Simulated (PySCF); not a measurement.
The aim was a calculation of C₃H₇S, doublet, geometry from GFN2-xTB with WB97X/6-31G (PySCF).

The PySCF input:
```python
from pyscf import gto, scf, dft

mol = gto.M(
    atom='''
C     1.34174407   -1.04186004    0.05818449
C     0.02865972   -0.36153098    0.20422258
C    -1.22819479   -1.14551312    0.07416388
S     0.00140763    1.34269012   -0.15268828
H     1.47294868   -1.47046562   -0.94255975
H     1.41976025   -1.86156535    0.77394607
H     2.15585520   -0.34198648    0.23416157
H    -2.07264116   -0.61676566    0.51767429
H    -1.47931257   -1.34776519   -0.97447823
H    -1.11424960   -2.10561612    0.57577899
H    -1.25813704    1.55454721    0.23906385
''',
    basis='6-31g',
    spin=1,
    verbose=3,
)

mf = dft.UKS(mol)
mf.xc = 'wb97x'
mf.omega = 0.5669
mf.kernel()
```

What the program printed (banner, timings and long lists left out):

```
converged SCF energy = -516.544882863043  <S^2> = 0.75680847  2S+1 = 2.0067969
```

### Question
Find the mistake and give the fix.

### Answer
Omega was given in inverse ångström, but PySCF reads inverse bohr. The run ends without an error, but with the wrong result: -516.54488 Eh against -516.55141 Eh for the correct input (4.09 kcal/mol). <S^2> hardly moves (0.757 against 0.755) and gives no warning. Mend: drop the line or give bohr^-1.
```diff
 mf.xc = 'wb97x'
-mf.omega = 0.5669
 mf.kernel()
```
